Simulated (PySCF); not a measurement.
A series of substituents X on one scaffold: silaethenyl-X. All species are isolated molecules in the gas phase. One relaxed conformer stands for each flexible species; it need not be the lowest. Strings in code marks are SMILES.

Method: PBE0-D3(BJ)/def2-TZVP (PySCF). All candidates: neutral, multiplicity 1. Delta-SCF ions had no search for a lower state. Excitations are Tamm–Dancoff values on a coarser integration grid. The basis has no diffuse functions, so Rydberg states are missing or too high.

```yaml
vertical ionisation energy (Delta-SCF): 7.54 eV
HOMO: -5.60 eV
brightest of the four lowest singlets (TDA): 5.49 eV
```

Q: Say which member has these values.
A) `C=[SiH]CC` (C–Si–C–C torsion 1°)
B) `C=[SiH]C=S` (C–Si–C–S torsion 0°)
C) `C=[SiH]NC` (C–Si–N–C torsion 0°)
D) `C=[SiH]SC` (C–Si–S–C torsion 0°)

A: C, `C=[SiH]NC` (C–Si–N–C torsion 0°). The others give `C=[SiH]CC` (C–Si–C–C torsion 1°): 8.17 eV, -6.21 eV, 5.70 eV; `C=[SiH]SC` (C–Si–S–C torsion 0°): 7.96 eV, -6.12 eV, 5.27 eV; `C=[SiH]C=S` (C–Si–C–S torsion 0°): 8.54 eV, -6.59 eV, 3.36 eV
